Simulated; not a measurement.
Worked example: SiH2(SiH3)F + C2H8InN → SiH2(NH2)(SiH3) + C2H6FIn

Species: SiH2(SiH3)F, singlet; C2H8InN `C[CH2][InH][NH2]`, singlet; SiH2(NH2)(SiH3), singlet; C2H6FIn `C[CH2][InH][F]`, singlet. The partners trade F for NH2: Si–F and In–NH2 bonds give way to Si–NH2 and In–F.

Shapes, held fixed at every level: PBE0-D4/def2-TZVP. Flexible molecules stand in one conformer, not always the lowest. Programs: an electronic-structure code. Electronic energies: no zero-point or thermal term.

At CCSD(T)/def2-TZVPP; 1 Eh = 2625.50 kJ/mol:

| species | energy (Eh) |
| --- | --- |
| SiH2(SiH3)F | -680.898264 |
| C2H8InN | -325.027831 |
| SiH2(NH2)(SiH3) | -636.998803 |
| C2H6FIn | -368.918688 |

Work out ΔE of the reaction at this level.


1. Products less reactants: (-636.998803) + (-368.918688) − [(-680.898264) + (-325.027831)] = 0.008604 Eh = +22.6 kJ/mol.

Other levels give +10.8 (r2SCAN-D4/def2-TZVPP) to +24.1 kJ/mol (MP2/def2-TZVPP). No measured value is set beside it here. For atoms past krypton def2 sets carry core potentials with scalar relativity. Outer-core shells of In are correlated in most correlated rows, in sets that cover them unevenly.

Run times: 27 timed runs behind this (inputs of 8 to 12 atoms) needed 0.75 s to 5.8 min of wall time each (median 4.9 s), on 2 to 4 threads of Intel Xeon Platinum 8581C (where recorded), plus one NVIDIA H100 GPU for one of the runs. Some hosts and some GPUs were shared, so the times are rough. The program was a development build.
